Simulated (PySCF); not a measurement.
A PySCF script (with the pyscf-properties extension) for the NMR shieldings of SMILES B1C[C@H](C(F)(F)F)CCO1, C$_{5}$H$_{8}$BF$_{3}$O, on a GFN2-xTB geometry:

```python
import basis_set_exchange as bse
import numpy as np
from pyscf import gto, dft
from pyscf.prop import nmr

atoms = """
F     2.372564    0.010393   -1.154508
C     2.041229   -0.351017    0.094964
F     2.831172    0.356180    0.917281
F     2.419110   -1.637006    0.224628
C     0.563973   -0.150171    0.394562
C     0.177771    1.329546    0.287412
B    -1.409550    1.491576    0.169982
O    -2.209453    0.460072   -0.048715
C    -1.757073   -0.870739   -0.184506
C    -0.285584   -0.973006   -0.578314
H     0.406349   -0.509490    1.417673
H     0.640546    1.754772   -0.607620
H     0.586649    1.885346    1.131765
H    -1.935837    2.533920    0.256453
H    -2.384905   -1.346265   -0.945330
H    -1.930757   -1.380249    0.771235
H    -0.152335   -0.576237   -1.587287
H     0.017372   -2.021309   -0.571330
"""
names = dict.fromkeys(["F", "C", "B", "O", "H"], "pcSseg-1")
basis = {el: gto.basis.parse(bse.get_basis(n, elements=[el], fmt="nwchem")) for el, n in names.items()}
mol = gto.M(atom=atoms, basis=basis, charge=0, verbose=0)
mf = dft.RKS(mol, xc="PBE0")
mf.grids.level = 2
mf.grids.alignment = dft.numint.BLKSIZE   # the property module wants whole blocks of grid points
mf.conv_tol = 1e-9
mf.kernel()

calc = nmr.RKS(mf)   # GIAO
C = mf.mo_coeff
Co = C[:, mf.mo_occ > 0]
resp = mf.gen_response(singlet=True, hermi=2)
def vind(x):   # induced exchange potential for any number of trial vectors
    d = np.einsum("pi,xij,qj->xpq", C, 2 * x.reshape(-1, C.shape[1], Co.shape[1]), Co, optimize=True)
    return np.einsum("xpq,pi,qj->xij", resp(d - d.transpose(0, 2, 1)), C, Co, optimize=True).ravel()
mo1, _ = nmr.rhf.solve_mo1(calc, with_cphf=vind)
sigma = calc.kernel(mo1)
for i, s in enumerate(sigma):   # ppm
    w = np.linalg.eigvalsh((s + s.T) / 2)
    print("%2d %-2s iso %8.1f  s11 %8.1f  s22 %8.1f  s33 %8.1f" % (i, mol.atom_pure_symbol(i), w.mean(), *w))
```

Task: Give the expected output.

Result: 
```
 0 F  iso    275.7  s11    190.0  s22    287.1  s33    349.9
 1 C  iso     49.4  s11     42.2  s22     47.1  s33     58.9
 2 F  iso    261.4  s11    171.9  s22    266.5  s33    346.0
 3 F  iso    262.7  s11    169.5  s22    268.3  s33    350.2
 4 C  iso    146.4  s11    133.5  s22    141.8  s33    164.0
 5 C  iso    167.4  s11    148.4  s22    173.9  s33    179.9
 6 B  iso     54.5  s11      8.9  s22     50.7  s33    103.9
 7 O  iso    129.8  s11    -83.5  s22    104.0  s33    369.0
 8 C  iso    118.4  s11     95.5  s22    105.9  s33    153.7
 9 C  iso    156.4  s11    153.2  s22    155.4  s33    160.7
10 H  iso     29.7  s11     26.8  s22     28.5  s33     33.7
11 H  iso     30.7  s11     26.7  s22     30.0  s33     35.5
12 H  iso     30.2  s11     25.4  s22     28.5  s33     36.8
13 H  iso     26.3  s11     24.5  s22     25.1  s33     29.5
14 H  iso     27.1  s11     22.3  s22     26.6  s33     32.3
15 H  iso     27.4  s11     23.0  s22     26.8  s33     32.3
16 H  iso     30.1  s11     25.6  s22     30.1  s33     34.6
17 H  iso     29.8  s11     24.7  s22     29.5  s33     35.1
```

These numbers come from an equivalent density-fitted implementation of the same equations, which agrees with the script to about 0.01 ppm for H and up to a few tenths of a ppm for heavy atoms, so last digits may differ.

Size and cost of the density-fitted run: 210 basis functions, 87 s wall time on 1 thread of an Arm Neoverse N1, shared host; peak memory 0.87 GiB.
